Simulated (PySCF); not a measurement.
**Nuclear repulsion and electron count by hand**

System: FK, charge +1, doublet, at the geometry of the source list (a state made from the parent by changing its charge; the spin is typed, not shown lowest). Level: PySCF with B97M-V/def2-SVPD. Sums are taken with unrounded values, so a last digit can differ.

Coordinates (Å):

```
atom         x         y         z
----  --------  --------  --------
K1    -0.53980  -0.44520  -0.72920
F2     0.53980   0.44520   0.72920
```

Work out the nuclear repulsion energy and the numbers of alpha and beta electrons.

In atomic units each pair adds Z_i Z_j / r_ij, with r in bohr (1 bohr = 0.529177 Å).
| pair | r (Å) | r (bohr) | Z_i Z_j | term (Eh) |
|---|---|---|---|---|
| K1-F2 | 2.0212 | 3.8195 | 171 | 44.7699 |
The sum is 44.7699 Eh; PySCF gives 44.7699 Eh. The atomic numbers add up to 28, so at charge +1 there are 27 electrons; multiplicity 2 means 1 unpaired, so 14 alpha and 13 beta.
